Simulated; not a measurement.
A set of 12 reactions (ligand exchange), with CCSD(T)/CBS values in kJ/mol:

```json
{"reaction": "`CO[Si](F)(F)S[Si](Cl)(Cl)OC` + `CNC` → `CO[Si](Cl)(Cl)N(C)C` + `CO[Si](F)(F)S`", "ΔE": "-9.9"}
{"reaction": "`[OH][In]([OH])[Br]` + CH₃OH → `C[O][In]([OH])[Br]` + H₂O", "ΔE": "1.4"}
{"reaction": "`P[SiH]1CN1` + `BN` → `BN[SiH]1CN1` + PH₃", "ΔE": "-32.3"}
{"reaction": "`F[SiH2]OC[SeH]` + `O[SiH2]F` → `F[SiH2]O[SiH2]F` + `OC[SeH]`", "ΔE": "-16.9"}
{"reaction": "`[CH3][AlH][SnH2][SiH3]` + HBr → `[CH3][AlH][Br]` + `[SiH3][SnH3]`", "ΔE": "-122.1"}
{"reaction": "`[F][Hf]([SH])([SH])[SH]` + HCl → `[SH][Hf]([SH])([SH])[Cl]` + H–F", "ΔE": "11.8"}
{"reaction": "`O[Si]Br` + H₂S → `O[Si]S` + HBr", "ΔE": "50.0"}
{"reaction": "`[Li][Ag]` + HBr → `[Li][Br]` + `[AgH]`", "ΔE": "-82.7"}
{"reaction": "`FC[SiH](S)Cl` + `O[SiH3]` → `[SiH3]O[SiH](S)Cl` + `CF`", "ΔE": "-143.6"}
{"reaction": "`[NH2][SnH]([OH])[Cl]` + H₂S → `[NH2][SnH]([OH])[SH]` + HCl", "ΔE": "34.5"}
{"reaction": "`C[N](C)[GeH]` + NH₃ → `[NH2][GeH]` + `CNC`", "ΔE": "17.7"}
{"reaction": "`F[SiH](Cl)[S][GeH3]` + `[NH2][GeH2][Cl]` → `F[SiH](Cl)[NH][GeH2][Cl]` + `[SH][GeH3]`", "ΔE": "-7.4"}
```

Program: an electronic-structure code. Geometries: PBE0-D4/def2-TZVP. ΔE: electronic, gas phase. CCSD(T)/CBS is the MP2 limit (def2-TZVPP, def2-QZVPP) plus CCSD(T) − MP2 in def2-TZVPP, frozen cores. This one scheme is used for every species. DFT in def2-TZVPP. B3LYP here is the variant with VWN-RPA as its local correlation; programs differ in this. def2 core potentials past Kr. For Ag, Br, Ge, Hf, In, Li, Se, Sn outer-core shells are correlated without core-valence functions, which leaves a few kJ/mol of doubt a bond. Scalar relativity is left out up to krypton. One conformer a species, not always the lowest.

**Question.** Give the mean, mean absolute and largest difference (level minus CCSD(T)/CBS, kJ/mol) for: r2SCAN-D4, PBE0-D4, ωB97X-V, ωB97M-V, PBE, PBE0, B3LYP, MP2/def2-TZVPP, CCSD/def2-TZVPP, HF/def2-QZVPP, SCS-MP2/def2-QZVPP, HF/CBS(def2), MP2/CBS(def2), CCSD/CBS(def2). (Best estimate.)

**Answer.** The program gave:
```
             level  mean  mean absolute  largest
         r2SCAN-D4   1.5            4.9     11.1
           PBE0-D4   2.9            5.3     11.7
           ωB97X-V  -1.0            6.2    -25.8
           ωB97M-V  -0.6            5.2    -16.4
               PBE   7.0            8.9     20.4
              PBE0   2.9            6.1     12.4
             B3LYP   1.3            5.3     18.5
    MP2/def2-TZVPP  -1.6            2.8     -7.5
   CCSD/def2-TZVPP  -2.3            4.3     -7.5
     HF/def2-QZVPP  -9.1           16.6    -31.8
SCS-MP2/def2-QZVPP  -2.0            3.0     -7.3
      HF/CBS(def2)  -9.1           16.7    -32.2
     MP2/CBS(def2)  -0.6            3.2     -9.9
    CCSD/CBS(def2)  -1.3            2.6     -5.0
```

The largest T1 diagnostic in the set is 0.028, for `[Li][Ag]` (customary mark 0.02).

CCSD(T)/CBS is a level of theory with its own doubt, and the functionals carry their triple-zeta basis error, so these figures describe this set and don't rank the functionals.

Wall-clock times of runs on species here (2 to 17 atoms): PBE0-D4/def2-TZVPP single point (43 runs), 0.15 to 14 s each on 2 to 4 threads, plus one NVIDIA H100 GPU for 3 of the runs; B97M-V/def2-TZVPP single point (36 runs), 0.45 to 22 s each on 2 to 4 threads, plus one NVIDIA H100 GPU for 2 of the runs; wB97M-V/def2-TZVPP single point (43 runs), 0.55 to 30 s each on 2 to 4 threads, plus one NVIDIA H100 GPU for 3 of the runs; CCSD(T)/def2-QZVPP single point (17 runs), 0.75 s to 9 min each on 2 threads, plus one NVIDIA H100 GPU for 2 of the runs; MP2/def2-QZVPP single point (26 runs), 4.2 to 44 s each on 2 to 4 threads, plus one NVIDIA H100 GPU for 4 of the runs; PBE0-D4/def2-TZVP vibrational analysis (34 runs), 0.8 s to 4.9 min each on 2 to 4 threads. They ran on various AMD EPYC, Arm Neoverse and Intel Xeon processors (where recorded). Some hosts and some GPUs were shared, and the program was a development build.
